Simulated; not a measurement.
Species: the astatine ion At3+. Configuration: [Xe] 4f14 5d10 6p4 (not the ground configuration). All-electron calculation, scalar-relativistic Kohn-Sham, PBE, spin-unpolarised, spherical densities, finite nucleus; Fermi nuclear charge, rms radius 5.5391 fm. Program: a radial shooting solver on a logarithmic mesh with Libxc functionals.

X-ray form factor f0, the Fourier transform of the density (f0(0) = 82):

sin(theta)/lambda (1/angstrom)  f0 (electrons)
0.05                                    81.110
0.1                                     78.675
0.15                                    75.252
0.2                                     71.419
0.25                                    67.564
0.3                                     63.864
0.4                                     57.068
0.5                                     51.081
0.6                                     45.932
0.8                                     37.892
1                                       31.825
1.25                                    25.791
1.5                                     21.203
2                                       15.834

Run time: the run behind this took 0.19 s on one thread (processor not recorded).
